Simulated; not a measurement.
Consider the ligand exchange at a B–Se bond: `NB[Se][SiH3]` + `NC=O` → `NBNC=O` + `[SiH3][SeH]`.

Computed with an electronic-structure code on PBE0-D4/def2-TZVP structures; ΔE is electronic, products minus reactants. CCSD(T)/CBS adds triple-zeta CCSD(T) − MP2 to the extrapolated MP2 energy (def2 sets, frozen cores). This one scheme is used for every species. DFT in def2-TZVPP. B3LYP here is the variant with VWN-RPA as its local correlation; programs differ in this. For Se outer-core shells are correlated without core-valence functions, which leaves a few kJ/mol of doubt a bond. Scalar relativity is left out up to krypton. One conformer a species, not always the lowest.

`NB[Se][SiH3]`:

Z-matrix (Å, degrees):
```
Si
Se 1 2.271
H 1 1.482 2 107.6
H 1 1.486 2 111.7 3 -120.3
H 1 1.490 2 110.8 3 119.5
B 2 1.963 1 100.5 3 -166.8
N 6 1.387 2 125.6 1 4.4
H 6 1.194 2 114.6 1 -175.9
H 7 1.006 6 121.3 2 179.5
H 7 1.006 6 125.1 2 2.4
```

`NC=O`:

```xyz
6

N     0.578    0.219   -0.310
C    -0.553   -0.203    0.296
O    -1.386    0.519    0.784
H     0.765    1.205   -0.374
H     1.236   -0.433   -0.697
H    -0.640   -1.307    0.301
```

`NBNC=O`:

```xyz
10

N    -0.028    0.665   -1.761
B     0.461    0.354   -0.490
N    -0.386   -0.318    0.466
C    -0.037   -0.682    1.743
O     1.031   -0.497    2.261
H    -0.955    0.457   -2.090
H     0.542    1.132   -2.442
H     1.574    0.639   -0.187
H    -1.334   -0.565    0.223
H    -0.868   -1.185    2.277
```

`[SiH3][SeH]`:

```xyz
6

Si    0.162    0.091   -0.545
Se   -0.150    0.593    1.656
H     1.086   -1.058   -0.715
H     0.760    1.313   -1.133
H    -1.124   -0.219   -1.217
H    -0.734   -0.721    1.954
```

```json
{"level": "PBE-D4", "ΔE (kcal/mol)": "-2.6", "difference from CCSD(T)/CBS": "1.5"}
{"level": "PBE0-D4", "ΔE (kcal/mol)": "-3.3", "difference from CCSD(T)/CBS": "0.8"}
{"level": "ωB97M-V", "ΔE (kcal/mol)": "-5.0", "difference from CCSD(T)/CBS": "-0.9"}
{"level": "B2PLYP", "ΔE (kcal/mol)": "-5.2", "difference from CCSD(T)/CBS": "-1.1"}
{"level": "PBE", "ΔE (kcal/mol)": "-3.4", "difference from CCSD(T)/CBS": "0.7"}
{"level": "B3LYP", "ΔE (kcal/mol)": "-6.2", "difference from CCSD(T)/CBS": "-2.1"}
{"level": "SCS-MP2/def2-TZVPP", "ΔE (kcal/mol)": "-4.6", "difference from CCSD(T)/CBS": "-0.5"}
{"level": "SCS-MP2/def2-QZVPP", "ΔE (kcal/mol)": "-4.5", "difference from CCSD(T)/CBS": "-0.4"}
{"level": "HF/CBS(def2)", "ΔE (kcal/mol)": "-8.7", "difference from CCSD(T)/CBS": "-4.6"}
{"level": "MP2/CBS(def2)", "ΔE (kcal/mol)": "-2.7", "difference from CCSD(T)/CBS": "1.4"}
{"level": "CCSD(T)/CBS", "ΔE (kcal/mol)": "-4.1", "difference from CCSD(T)/CBS": "0"}
```

Largest T1 diagnostic among the species: 0.016.

In def2-TZVPP, CCSD(T) changes the Hartree–Fock value by +3.8 kcal/mol (the triples alone add +0.8 kcal/mol) and MP2 changes it by +5.2 kcal/mol. The D4 term adds +1.4 kcal/mol with B3LYP and +0.7 kcal/mol with PBE0; it sums over pairs of atoms, weighted by their polarisabilities, and B3LYP, whose exchange is more repulsive, gets the larger term.

CCSD(T)/CBS has its own doubt, a few kJ/mol and more with outer-core shells, so smaller differences from it don't rank the levels.

Wall-clock times of runs on species here (6 to 10 atoms): PBE-D4/def2-TZVPP single point (4 runs), 0.35 to 5.5 s each; PBE0-D4/def2-TZVPP single point (4 runs), 0.3 to 5.5 s each; wB97M-V/def2-TZVPP single point (4 runs), 0.9 to 24 s each; PBE0-D4/def2-TZVP relaxation (4 runs), 1.9 to 46 s each; PBE0-D4/def2-TZVP vibrational analysis (3 runs), 7 s to 4.6 min each; CCSD(T)/def2-TZVPP single point (4 runs), 1.8 s to 4.7 min each. They ran on 2 to 4 threads of various AMD EPYC and Arm Neoverse processors (where recorded). Some hosts were shared with other jobs. The program was a development build.
